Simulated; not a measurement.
Program: an electronic-structure code.

Input:

```yaml
crystal:
  periodic: [false, false, false]
  atoms:
    - { symbol: O, position_ang: [-0.934468, 1.26486, 0.613439] }
    - { symbol: Si, position_ang: [-0.314854, -0.190315, 1.126767] }
    - { symbol: Ga, position_ang: [0.837294, -0.922689, -0.840009] }
    - { symbol: F, position_ang: [1.707461, -2.441059, -0.905942] }
    - { symbol: Se, position_ang: [0.927247, 0.273044, -2.821065] }
    - { symbol: H, position_ang: [-1.456603, 1.795084, 1.209751] }
    - { symbol: H, position_ang: [0.596555, -0.024851, 2.286247] }
    - { symbol: H, position_ang: [-1.38604, -1.131991, 1.536487] }
    - { symbol: H, position_ang: [0.111907, 1.331617, -2.222675] }
basis:
  gaussian: { orbitals: def2-SVP }
hamiltonian:
  xc: { name: BHLYP }
  dispersion: d4
neb:
  order_check: false
  images: 0
  f_tol: 0.05
  max_iterations: 8
  initial_path: idpp
  final_atoms:
    - { symbol: O, position_ang: [-1.75977708, 0.57871779, 0.81578638] }
    - { symbol: Si, position_ang: [-0.21682497, 0.03588001, 1.12335614] }
    - { symbol: Ga, position_ang: [0.4964603, -0.84042631, -0.99553487] }
    - { symbol: F, position_ang: [0.20972479, -2.53397297, -1.36084659] }
    - { symbol: Se, position_ang: [1.56592388, 0.18459119, -2.78123312] }
    - { symbol: H, position_ang: [-2.28946018, 0.91588322, 1.53469828] }
    - { symbol: H, position_ang: [0.67894734, 1.13969496, 1.55885982] }
    - { symbol: H, position_ang: [-0.19440224, -1.00580155, 2.1819666] }
    - { symbol: H, position_ang: [1.59790716, 1.47913365, -2.09405264] }
```

Run as:

```bash
$ dft run input.yaml --threads 2 --pin off --max-ram 3072MiB --backend cpu --events-out ev --progress --plain --runs-dir out
```

Problem. What does the program answer?

Solution. The input was rejected before any iteration.

```
Error: invalid value for `neb.images`: must be ≥ 1; got 0
```

The BHLYP-D4/def2-SVP path search behind this (9 atoms in its input) lasted 0.04 s of wall time on 2 threads of Intel Xeon Platinum 8259CL (Skylake/Cascade Lake). The host was shared, so the time is rough. The program was a development build.
